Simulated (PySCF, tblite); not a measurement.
Isomers of C6H11N3O, one GFN2-xTB conformer each. Single-point energies are computed at PBE0/pcSseg-1 (PySCF, gas phase, no added dispersion term), electronic only.

```csv
SMILES,GFN2-xTB relative energy (kJ/mol)
CCCn1cc(OC)nn1,4.1
CCCn1nncc1OC,8.7
COc1cnnn1C(C)C,0.0
```

Conformers: `[CH3:1][CH2:2][CH2:3][n:4]1[cH:5][c:6]([O:7][CH3:8])[n:9][n:10]1` with C1–C2–C3–N4 -66°, C2–C3–N4–C5 90°, C5–C6–O7–C8 179°; `[CH3:1][CH2:2][CH2:3][n:4]1[n:5][n:6][cH:7][c:8]1[O:9][CH3:10]` with C1–C2–C3–N4 -67°, C2–C3–N4–N5 98°, C7–C8–O9–C10 3°; `[CH3:1][O:2][c:3]1[cH:4][n:5][n:6][n:7]1[CH:8]([CH3:9])[CH3:10]` with C1–O2–C3–C4 0°, N6–N7–C8–C9 61°.

Q: What does PBE0/pcSseg-1 give for the same structures?

A: 
```json
{"SMILES": "COc1cnnn1C(C)C", "PBE0/pcSseg-1 E (Eh)": "-474.09253", "PBE0/pcSseg-1 (kJ/mol)": "0.0", "GFN2-xTB (kJ/mol)": "0.0", "point group": "Cs"}
{"SMILES": "CCCn1cc(OC)nn1", "PBE0/pcSseg-1 E (Eh)": "-474.09235", "PBE0/pcSseg-1 (kJ/mol)": "0.5", "GFN2-xTB (kJ/mol)": "4.1", "point group": "C1"}
{"SMILES": "CCCn1nncc1OC", "PBE0/pcSseg-1 E (Eh)": "-474.08990", "PBE0/pcSseg-1 (kJ/mol)": "6.9", "GFN2-xTB (kJ/mol)": "8.7", "point group": "C1"}
```

Both levels put the same isomer lowest; measured from each level's own lowest isomer, the values differ by up to 3.6 kJ/mol (CCCn1cc(OC)nn1: 4.1 against 0.5). Neighbours about 10 kJ/mol apart or less (COc1cnnn1C(C)C and CCCn1cc(OC)nn1; CCCn1cc(OC)nn1 and CCCn1nncc1OC) can change places with a better method, another conformer or zero-point energy.

Q: Which frontier levels, dipoles and rotational constants go with these structures?

A: 
```csv
SMILES,"HOMO (eV, PBE0/pcSseg-1)",LUMO (eV),dipole (D),"A, B, C (MHz)"
COc1cnnn1C(C)C,-6.76,0.47,4.80,"1989, 1090, 833.6"
CCCn1cc(OC)nn1,-6.45,0.03,3.05,"3406, 723.8, 657.5"
CCCn1nncc1OC,-6.81,0.41,4.94,"1911, 1105, 800.6"
```

Q: What happens when harmonic zero-point energies from GFN2-xTB frequencies are added?

A: 
| SMILES | ZPE (kJ/mol) | electronic (kJ/mol) | with ZPE (kJ/mol) |
| --- | --- | --- | --- |
| COc1cnnn1C(C)C | 451.6 | 0.0 | 0.0 |
| CCCn1cc(OC)nn1 | 453.0 | 0.5 | 1.9 |
| CCCn1nncc1OC | 453.1 | 6.9 | 8.4 |

The zero-point energies span 1.5 kJ/mol. The order is unchanged.

Wall-clock times with 21 atoms in the input: PBE0/pcSseg-1 NMR shielding in PySCF (3 runs), 45 s to 2.8 min each. They ran on one thread of various Arm Neoverse and Intel Xeon processors. The hosts were shared, so the times are rough.
